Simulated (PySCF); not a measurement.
A GIAO shielding run with PySCF (density fitting, non-relativistic, gas phase) on `C#CC1=C([S@@](C)=O)C[SiH2]C1`, C7H10OSSi:

```
$ OMP_NUM_THREADS=1 python probes_run.py task.json out

{"job": {"kind": "nmr", "xc": "PBE0", "basis": "pcSseg-1"}, "charge": 0, "multiplicity": 1}
C      0.133072     3.088215    -1.053697
C     -0.188813     1.981193    -0.713967
C     -0.615763     0.709718    -0.280741
C      0.122059    -0.396157    -0.405768
S      1.743665    -0.362698    -1.228954
C      2.651568     0.157361     0.303237
O      2.100524    -1.766943    -1.447853
C     -0.407944    -1.703635     0.070032
Si    -2.131165    -1.279248     0.774373
C     -1.969972     0.584621     0.373294
H      0.428132     4.044452    -1.368038
H      2.304652     1.147690     0.574492
H      3.710186     0.174912     0.065479
H      2.463202    -0.556872     1.097092
H      0.276322    -2.134408     0.804288
H     -0.424477    -2.410540    -0.761576
H     -2.224464    -1.528101     2.215164
H     -3.222466    -1.919619     0.039937
H     -2.736509     0.950383    -0.311846
H     -2.016957     1.230356     1.252016
```

Hardware: 1 thread of an Arm Neoverse N1, shared host. The job also computes population analyses, field gradients, ring-centre shieldings.

Task: How large is the calculation?

Result: 90 electrons, 234 basis functions and 1256 auxiliary functions.

Task: How long does it take, and how much memory does it need?

Result: 2 min of wall time, with 16 SCF cycles and 5 response iterations; peak memory 1.1 GiB. Times on a shared host scatter by some tens of per cent.
